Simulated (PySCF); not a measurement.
Calculated elemental compositions, with the atomic weights C 12.011, N 14.007, H 1.008, O 15.999, Si 28.085, F 18.998, P 30.974.

(1) A compound of molar mass 82.11 g/mol holds 58.51 % carbon, 34.12 % nitrogen and 7.37 % hydrogen by mass. What is its formula?

(2) A compound of molar mass 146.19 g/mol holds 41.08 % carbon, 4.83 % hydrogen, 21.89 % oxygen, 19.21 % silicon and 13.00 % fluorine by mass. What is its formula?

(3) A compound of molar mass 162.06 g/mol holds 37.06 % carbon, 11.72 % fluorine, 19.11 % phosphorus, 29.62 % oxygen and 2.49 % hydrogen by mass. What is its formula?

Results:

(1) Atoms of each element: C 4.00, N 2.00, H 6.00. So C4H6N2, 2 times the empirical formula C2H3N. One species with this formula is `Cc1ncc[nH]1`.

(2) Dividing out the atomic weights: C 5.00, H 7.00, O 2.00, Si 1.00, F 1.00. So C5H7FO2Si. One species with this formula is `C=C1O[SiH2]C(F)=C[C@@H]1O`.

(3) Dividing out the atomic weights: C 5.00, F 1.00, P 1.00, O 3.00, H 4.00. So C5H4FO3P. One species with this formula is `COC(=O)c1ocpc1F`.

Cost: 3 timed runs behind this (inputs of 12 to 16 atoms) needed 13 s to 1.9 min of wall time each, on one thread of Arm Neoverse V1 (where recorded). Some hosts were shared with other jobs, which can slow a run.
